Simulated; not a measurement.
Species: Np63+. Configuration: [Ar] 3d10 4s2.

Calculated with a radial shooting solver on a logarithmic mesh with Libxc functionals: Dirac Kohn-Sham, LB94 model potential, spin-unpolarised, spherical densities, finite nucleus; Fermi nuclear charge, rms radius 5.7436 fm.

Energy parts (hartree):
kinetic: 31969.8402
electron-nucleus: -61002.7043
Hartree: 3963.5357
(The LB94 potential has no energy functional, so no total or exchange-correlation energy is given.)

Orbitals (lengths in bohr, moments of r in powers of bohr):
orbital	occ.	eigenvalue (hartree)	<r^4>	<r^2>
1s1/2	2	-4524.184	1.842e-07	0.0002534
2s1/2	2	-966.1033	0.00002455	0.003707
2p1/2	2	-939.3536	0.00001391	0.002539
2p3/2	4	-789.0715	0.00002668	0.003689
3s1/2	2	-345.3308	0.0008126	0.02326
3p1/2	2	-333.2300	0.0006786	0.02074
3p3/2	4	-297.1031	0.001059	0.02623
3d3/2	4	-278.1857	0.0006490	0.01945
3d5/2	6	-270.7392	0.0007362	0.02089
4s1/2	2	-172.5433	0.01082	0.08827

The highest occupied level is 4s1/2 at -4695.1 eV. The density falls to 0.001 e/bohr^3 at r = 0.69 bohr. The electron density at the nucleus is 6.77e+06 e/bohr^3. Summed over all electrons, <r^2> = 0.6004 bohr^2, which gives a Langevin (diamagnetic) susceptibility term of -0.476 x 10^-6 cm^3/mol.

Timing: the run behind this took 0.15 s of wall time on one thread (processor not recorded).
